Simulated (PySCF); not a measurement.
C2H4N (SMILES C1C[N]1), doublet, at a GFN2-xTB geometry. Base run: CCSD/STO-3G (PySCF).

Input for PySCF:
```python
from pyscf import gto, scf, cc

mol = gto.Mole()
mol.atom = '''
    C    -0.00027799   -0.32272570    0.73955047
    N     0.02222337    0.88028730   -0.00224686
    C    -0.01610192   -0.32609726   -0.73789441
    H    -0.90694510   -0.54143366    1.29428837
    H    -0.93443179   -0.54729018   -1.27208211
    H     0.90578975   -0.58724649    1.27497792
    H     0.87830306   -0.59310302   -1.29139256
'''
mol.basis = 'sto-3g'
mol.spin = 1
mol.verbose = 4
mol.build()

mf = scf.UHF(mol)
mf.kernel()

mycc = cc.CCSD(mf)
mycc.kernel()
print('E(CCSD) = %.10f' % mycc.e_tot)
```

The base run was repeated with changes; each row names its change, and settings that it needs were set with it.

```csv
change,ΔE vs base (kcal/mol),MP2 correlation (Eh),CC correlation without the perturbative part (Eh),basis functions
base,0.000,-0.13374,-0.17591,19
cc.level_shift = 0.2,0.000,-0.13374,-0.17591,19
cc.conv_tol = 1e-9,0.000,-0.13374,-0.17591,19
frozen = 2,0.381,-0.13305,-0.17531,19
method = ccsd(t),[?],-0.13374,-0.17591,19
cc.conv_tol = 1e-5,0.000,-0.13374,-0.17591,19
cc.diis_space = 10,0.000,-0.13374,-0.17591,19
cc.iterative_damping = 0.8,0.000,-0.13374,-0.17591,19
method = mp2,[?],-0.13374,-,19
frozen = 3,0.620,-0.13261,-0.17493,19
```

Task: What belongs in the gaps?

Result: 
- method = ccsd(t), ΔE vs base (kcal/mol): -1.06
- method = mp2, ΔE vs base (kcal/mol): 26.46

Open shells are given as the SCF converged; they aren't shown to be the lowest states, and a large step between rows can be another state.
